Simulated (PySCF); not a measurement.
Someone meant to run CASSCF(10,8)/STO-3G run with PySCF on C$_{3}$H$_{12}$BeSi$_{2}$, singlet, geometry from GFN2-xTB (such geometries of metal compounds can be far from the true shape).

Input for PySCF:
```python
from pyscf import gto, scf, mcscf
import numpy

mol = gto.M(
    atom='''
Be   -0.43653231    1.04753694    0.37656694
Si   -1.22503357    2.99117146    1.06669092
H    -1.99348200    2.99147019    2.32491585
H    -2.15968622    3.69728249    0.17150915
H    -0.24486474    4.05784253    1.34059026
Si    0.36226400   -0.89493667   -0.31622842
C    -0.91586973   -2.02000114   -1.20827217
C     1.07483952   -2.01476464    1.07423739
C     1.80661369   -0.74469736   -1.57581082
H    -0.47706176   -2.96011856   -1.53274379
H    -1.75145319   -2.25927275   -0.55600163
H    -1.32335109   -1.53034414   -2.08872598
H     0.31371884   -2.26000614    1.81008517
H     1.88571606   -1.51904315    1.60125508
H     1.46488013   -2.95180524    0.68504687
H     2.64772995   -0.20682099   -1.14662903
H     1.49722216   -0.20318565   -2.46574632
H     2.17203430   -1.71665437   -1.89722489
''',
    basis='sto-3g',
    verbose=4,
)

mf = scf.RHF(mol)
mf.kernel()
mc = mcscf.CASSCF(mf, 8, 11)
mc.fix_spin_(ss=0.0)
mc.kernel()
occ = numpy.linalg.eigvalsh(mc.fcisolver.make_rdm1(mc.ci, mc.ncas, mc.nelecas))[::-1]
ss = mc.fcisolver.spin_square(mc.ci, mc.ncas, mc.nelecas)[0]
print('natural occupations', occ.round(4), ' <S^2>', round(ss, 4))
```

Output, abridged:

```
ecp = {}

******** <class 'pyscf.scf.hf.RHF'> ********
method = RHF
initial guess = minao
damping factor = 0
level_shift factor = 0
DIIS = <class 'pyscf.scf.diis.CDIIS'>
diis_start_cycle = 1
diis_space = 8
diis_damp = 0
SCF conv_tol = 1e-09
SCF conv_tol_grad = None
SCF max_cycles = 50
direct_scf = True
direct_scf_tol = 1e-13
Set gradient conv threshold to 3.16228e-05
Initial guess from minao.
init E= -704.711973456442
  HOMO = -0.207805532394638  LUMO = 0.0880652416276885  gap/eV = 8.05105
cycle= 1 E= -704.870962900477  delta_E= -0.159  |g|= 0.274  |ddm|= 4.52
  HOMO = -0.283041000781722  LUMO = 0.172172261961041  gap/eV = 12.38698
cycle= 2 E= -704.910181369645  delta_E= -0.0392  |g|= 0.0696  |ddm|= 0.621
  HOMO = -0.296087335751562  LUMO = 0.182851460022053  gap/eV = 13.03259
cycle= 3 E= -704.913414647459  delta_E= -0.00323  |g|= 0.019  |ddm|= 0.189
  HOMO = -0.299320404641702  LUMO = 0.180600141581687  gap/eV = 13.05930
cycle= 4 E= -704.913607932342  delta_E= -0.000193  |g|= 0.00176  |ddm|= 0.05
  HOMO = -0.299276416424676  LUMO = 0.180197535926562  gap/eV = 13.04715
cycle= 5 E= -704.913610064247  delta_E= -2.13e-06  |g|= 0.000406  |ddm|= 0.00476
  HOMO = -0.299408736682771  LUMO = 0.180182591203958  gap/eV = 13.05034
cycle= 6 E= -704.913610200109  delta_E= -1.36e-07  |g|= 7.78e-05  |ddm|= 0.00132
  HOMO = -0.299428764078758  LUMO = 0.180166133274795  gap/eV = 13.05044
cycle= 7 E= -704.913610205926  delta_E= -5.82e-09  |g|= 1.34e-05  |ddm|= 0.000289
  HOMO = -0.299426931298218  LUMO = 0.180162397899296  gap/eV = 13.05029
cycle= 8 E= -704.913610206091  delta_E= -1.65e-10  |g|= 1.3e-06  |ddm|= 5.2e-05
  HOMO = -0.29942698131305  LUMO = 0.180162741946247  gap/eV = 13.05030
Extra cycle  E= -704.913610206087  delta_E= 3.41e-12  |g|= 4.21e-07  |ddm|= 2.98e-06
converged SCF energy = -704.913610206087
Traceback (most recent call last):
  File "input.py", line 33, in <module>
  File "site-packages/pyscf/mcscf/mc1step.py", line 870, in kernel
  File "site-packages/pyscf/mcscf/casci.py", line 875, in check_sanity
  File "site-packages/pyscf/mcscf/casci.py", line 825, in ncore
AssertionError
```

Q: Why isn't this the intended calculation, and what should change?

A: The active electrons leave an odd number for the core. The run stops with an error: `AssertionError`. Mend: 10 active electrons.
```diff
 mf.kernel()
-mc = mcscf.CASSCF(mf, 8, 11)
+mc = mcscf.CASSCF(mf, 8, 10)
 mc.fix_spin_(ss=0.0)
```
The mended run converges to -704.93333 Eh.
